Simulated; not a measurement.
Input (RI-MP2/aug-cc-pVQZ): A basis named .json is the Basis Set Exchange file of that set.

Input:
```yaml
crystal:
  periodic: [false, false, false]
  atoms:
    - {symbol: C, position_ang: [-0.00000000, -0.00000000, -0.69355328]}
    - {symbol: F, position_ang: [0.00000000, 0.00000000, 0.46236885]}
basis:
  gaussian:
    orbitals: aug-cc-pVQZ
    fitting: {mean_field: def2-universal-jkfit, correlation: aug-cc-pVQZ-RIFIT.json}
total_charge: 1
magnetization: {spin_polarized: false}
correlation: {method: mp2, electrons: outside_noble_gas}
```

Output:

```
WARN dft: RAYON_NUM_THREADS=1 ignored (pool sized by the plan → 1); use --threads N
Functional definition: HF
integrals: 0.05 GiB planned
152 factors; integrals over basis functions are off by at most 1.4e0 eV
336 factors; integrals over basis functions are off by at most 7.1e-1 eV
mean field: 0.22 GiB planned
mean field evaluation 1: about -3720.7871 eV, gradient 5.9e1 eV
mean field evaluation 2: about -3722.4733 eV, gradient 4.9e1 eV
mean field evaluation 4: about -3725.5396 eV, gradient 5.6e-1 eV
mean field evaluation 8: about -3725.5411 eV, gradient 5.9e-7 eV
mean field -3725.54114454 eV, -136.9111117995 hartree, gradient 5.9e-7 eV, S^2 0.000000; 0 other end points of the search recorded, 0 dependent functions left out
2 core orbitals not correlated
reference -3725.54114454 eV, -136.9111117995 hartree; 5, 5 occupied and 153, 153 virtual orbitals, 336 factors
second order -10.34613139 eV of doubles, -0.00000000 eV of singles
Total energy: -3735.88727593 eV, -137.2913251152 hartree
```
